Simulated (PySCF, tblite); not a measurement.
Isomers of C7H7OP, one GFN2-xTB conformer each. Single-point energies are computed at PBE0/pcSseg-1 (PySCF, gas phase, no added dispersion term), electronic only.

Question: Rank them by PBE0/pcSseg-1 energy, lowest first (kJ/mol).
A. `[CH3:1][c:2]1[cH:3][cH:4][c:5]([CH:6]=[O:7])[cH:8][p:9]1` with C4–C5–C6–O7 0°
B. `[CH3:1][C:2](=[O:3])[c:4]1[cH:5][cH:6][p:7][cH:8][cH:9]1` with C1–C2–C4–C5 2°
C. `[CH3:1][C:2]#[C:3][PH:4][c:5]1[cH:6][cH:7][cH:8][o:9]1` with C3–P4–C5–C6 -101°
D. `[CH3:1][C:2](=[O:3])[c:4]1[cH:5][cH:6][cH:7][cH:8][p:9]1` with C1–C2–C4–C5 180°
E. `[CH2:1]=[CH:2][c:3]1[o:4][cH:5][p:6][c:7]1[CH:8]=[CH2:9]` with C1–C2–C3–O4 0°, P6–C7–C8–C9 0°
F. `C#Cc1pc(C)oc1C`
G. `[CH:1]#[C:2][CH2:3][PH:4][c:5]1[cH:6][cH:7][cH:8][o:9]1` with C2–C3–P4–C5 -49°, C3–P4–C5–C6 110°

Answer: B (0.0), D (0.3), A (14.7), E (155.0), F (187.0), C (231.7), G (261.2).

As drawn, the lowest has a C=O bond, which the highest lacks; the highest has a C≡C bond, which the lowest lacks. Neighbours about 10 kJ/mol apart or less (CC(=O)c1ccpcc1 and CC(=O)c1ccccp1) can change places with a better method, another conformer or zero-point energy. GFN2-xTB itself gives, in the same order: 6.4, 0.0, 22.6, 84.2, 89.1, 109.8, 132.9. GFN2-xTB puts CC(=O)c1ccccp1 lowest instead; measured from each level's own lowest isomer, the values differ by up to 128.3 kJ/mol (C#CCPc1ccco1: 132.9 against 261.2).

Q: Which frontier levels, dipoles and rotational constants go with these structures?

A: 
```
        SMILES  HOMO (eV, PBE0/pcSseg-1)  LUMO (eV)  dipole (D)       A, B, C (MHz)
CC(=O)c1ccpcc1                     -7.50      -2.45        2.38  3465, 898.8, 717.0
CC(=O)c1ccccp1                     -7.45      -2.34        2.79   2714, 1150, 811.6
Cc1ccc(C=O)cp1                     -7.38      -2.22        2.52  3346, 900.0, 712.4
 C=Cc1ocpc1C=C                     -6.35      -1.44        1.15   2103, 1255, 786.1
C#Cc1pc(C)oc1C                     -6.45      -0.81        1.99   2503, 1125, 783.7
  CC#CPc1ccco1                     -6.45      -0.15        1.85  2608, 763.6, 675.0
  C#CCPc1ccco1                     -6.35      -0.23        1.07   2197, 1119, 918.2
```

Q: What happens when harmonic zero-point energies from GFN2-xTB frequencies are added?

A: 
```
        SMILES  ZPE (kJ/mol)  electronic (kJ/mol)  with ZPE (kJ/mol)
CC(=O)c1ccpcc1         310.1                  0.0                0.3
CC(=O)c1ccccp1         309.4                  0.3                0.0
Cc1ccc(C=O)cp1         307.7                 14.7               12.7
 C=Cc1ocpc1C=C         306.2                155.0              151.4
C#Cc1pc(C)oc1C         304.3                187.0              181.5
  CC#CPc1ccco1         300.0                231.7              221.9
  C#CCPc1ccco1         298.3                261.2              249.7
```

The zero-point energies span 11.8 kJ/mol. CC(=O)c1ccccp1 becomes the lowest.

Wall-clock times with 16 atoms in the input, where recorded: PBE0/pcSseg-1 NMR shielding in PySCF (7 runs), 29 s to 2 min each. They ran on one thread of various Arm Neoverse and Intel Xeon processors (where recorded). The times give a sense of scale. Some hosts were shared with other jobs.
